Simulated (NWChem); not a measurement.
|  | SMILES | formula | geometry optimised at |
|---|---|---|---|
| A | FB(C(F)(F)F)O | CHBF4O | PBE-D3(BJ)/def2-SVP |
| B | [SH][Be][SeH] | BeH2SeS | PBE0/def2-SVP |
| C | Cl[Si](C#C)(Cl)F | C2HCl2FSi | PBE0/def2-SVP |
| D | C[SiH2]S | CH6SSi | PBE0/def2-SVP |

Rank by dipole moment, lowest first, as NWChem gives it at B3LYP/6-31G*. Flexible species stand in one conformer each, which need not be the lowest.

B (1.11 D), A (1.62 D), D (2.07 D), C (2.52 D)
